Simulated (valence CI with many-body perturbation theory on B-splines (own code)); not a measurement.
## Forbidden lines of Mc⁷⁵⁺

Level of theory: configuration interaction combined with many-body perturbation theory (CI+MBPT): four valence electrons over a frozen Dirac-Fock core [Kr], radial functions for each j: 9 s, 9 p, 10 d, 8 f, 5 g, 3 h, 1 i, with the one-electron correlation potential Σ1 (screened to all orders), the two-electron term Σ2, the three-electron term Σ3, Breit, model QED; selected single and double excitations, second order for the rest (own B-spline code, finite nucleus).

The last digits are not significant, and no measured levels were compared; by estimate large intervals hold to a few tenths of a per cent, small ones and those within an open d or f shell to about a per cent. The list stops below the first excitations out of the core. Only levels of the ground parity were solved; by the run's estimate the other parity begins above the list, which can be wrong where configurations are misplaced. The start configuration was taken from a lighter ion of the sequence.

Lines 1 to 5 of 5 in falling wavelength, among levels below 2127900 cm⁻¹, chosen from the decays that carry over 1 % of a level's rate. Wavelengths and rates use the calculated energies. Electric multipoles are in the length gauge, E1 and E2 with the static RPA response of the core. Weak lines are less certain than strong ones. Lines between different terms over intervals too small for the method are left out, as are lines whose strength nearly cancels. Branching is blank where the lifetime is uncertain.

Levels are named by their leading jj configuration (3d3/2^4 stands for four electrons in 3d with j = 3/2), which in mixed levels can hold well under half, so a name can repeat and another be missing.

```csv
λ vac (Å),Upper,Lower,Type,A (s⁻¹),Branch %
6358,(4d3/2^3 4d5/2) J=3,(4d3/2^3 4d5/2) J=2,M1,3.03e+01,
2425,(4d3/2^3 4d5/2) J=3,(4d3/2^3 4d5/2) J=4,M1,4.22e+02,
1025,(4d3/2^3 4d5/2) J=2,(4d3/2^3 4d5/2) J=1,M1,7.92e+03,4.3
71.19,(4d3/2^3 4d5/2) J=1,(4d3/2^4) J=0,M1,6.12e+07,100.0
66.57,(4d3/2^3 4d5/2) J=2,(4d3/2^4) J=0,E2,1.77e+05,95.7
```

Timing: the run behind this needed 63 s of wall time on one thread of Arm Neoverse V2. The host was shared, so the time is rough.
